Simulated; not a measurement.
A set of 12 reactions (hydrogenolysis), with CCSD(T)/CBS values in kJ/mol:

```tsv
reaction	ΔE
`[Li][Ag]` + H₂ → `[AgH]` + `[LiH]`	170.3
`O[Si]1(F)CS1` + H₂ → `F[SiH]1CS1` + H₂O	81.8
`Cc1ccc(F)cc1` + H₂ → `Fc1ccccc1` + CH₄	-59.9
`C/C=C(/C)CC` + H₂ → `C/C=C\CC` + CH₄	-56.5
`O/C=C/[SiH2][SiH3]` + H₂ → `O/C=C/[SiH3]` + SiH₄	-24.5
`CC/C=C/[SiH3]` + H₂ → `C=CCC` + SiH₄	-17.3
`F[CH2][Zn][F]` + H₂ → `F[CH2][ZnH]` + H–F	68.8
`C[SiH](F)N[SiH](O)O` + H₂ → `O[SiH](O)N[SiH2]F` + CH₄	-14.9
`[NH2][Al]([F])[Br]` + H₂ → `[F][AlH][Br]` + NH₃	73.3
`N=[C](O)[AlH][SH]` + H₂ → `N=[C](O)[AlH2]` + H₂S	94.3
`F[SiH2]O[SiH2]Cl` + H₂ → `F[SiH2]O[SiH3]` + HCl	90.0
`C#C[CH](Cl)[SnH3]` + H₂ → `Cl[CH2][SnH3]` + `C#C`	-41.1
```

Gas-phase electronic energies from the program, PBE0-D4/def2-TZVP geometries. CCSD(T)/CBS is the MP2 limit (def2-TZVPP, def2-QZVPP) plus CCSD(T) − MP2 in def2-TZVPP, frozen cores. This one scheme is used for every species. Double bonds are as drawn, so ΔE can hold a change between cis and trans. Functionals use def2-TZVPP. B3LYP here is the variant with VWN-RPA as its local correlation; programs differ in this. Elements past krypton have def2 core potentials. For Ag, Br, Li, Sn outer-core shells are correlated without core-valence functions, which leaves a few kJ/mol of doubt a bond. Scalar relativity is left out up to krypton. One conformer a species, not always the lowest.

Give the mean, mean absolute and largest difference (level minus CCSD(T)/CBS, kJ/mol) for: r2SCAN-D4, PBE0-D4, B3LYP-D4, ωB97M-V, PBE, B3LYP, HF/def2-TZVPP, SCS-MP2/def2-TZVPP, CCSD/def2-TZVPP, HF/def2-QZVPP, MP2/def2-QZVPP, SCS-MP2/def2-QZVPP, HF/CBS(def2), MP2/CBS(def2). (An estimate is asked.)

The program gave:
| level | mean | mean absolute | largest |
| --- | --- | --- | --- |
| r2SCAN-D4 | 3.0 | 5.1 | -11.3 |
| PBE0-D4 | -1.6 | 4.2 | -13.9 |
| B3LYP-D4 | -1.2 | 2.8 | -9.1 |
| ωB97M-V | -3.7 | 4.5 | -27.0 |
| PBE | -2.7 | 5.2 | -9.0 |
| B3LYP | -8.9 | 8.9 | -16.1 |
| HF/def2-TZVPP | -20.7 | 20.7 | -33.8 |
| SCS-MP2/def2-TZVPP | -2.4 | 3.9 | -10.9 |
| CCSD/def2-TZVPP | -7.4 | 7.4 | -17.4 |
| HF/def2-QZVPP | -20.5 | 20.5 | -33.7 |
| MP2/def2-QZVPP | 5.0 | 5.2 | 10.8 |
| SCS-MP2/def2-QZVPP | -0.6 | 2.8 | -8.5 |
| HF/CBS(def2) | -20.5 | 20.5 | -33.7 |
| MP2/CBS(def2) | 6.3 | 6.3 | 11.0 |

The largest T1 diagnostic in the set is 0.028, for `[Li][Ag]` (customary mark 0.02).

CCSD(T)/CBS is a level of theory with its own doubt, and the functionals carry their triple-zeta basis error, so these figures describe this set and don't rank the functionals.

Wall times of runs on species here (2 to 18 atoms): PBE0-D4/def2-TZVPP single point (34 runs), 0.05 to 14 s each on 2 to 4 threads, plus one NVIDIA H100 GPU for 4 of the runs; r2SCAN-D4/def2-TZVPP single point (34 runs), 0.2 to 17 s each on 2 to 4 threads, plus one NVIDIA H100 GPU for 4 of the runs; CCSD(T)/def2-TZVPP single point (32 runs), 0.1 s to 20 min each on 2 to 4 threads, plus one NVIDIA H100 GPU for 4 of the runs; PBE0-D4/def2-TZVP vibrational analysis (27 runs), 0.15 s to 4.7 min each on 2 to 4 threads, plus one NVIDIA H100 GPU for one of the runs. They ran on various AMD EPYC, Arm Neoverse and Intel Xeon processors (where recorded). Some hosts and some GPUs were shared, and the program was a development build.
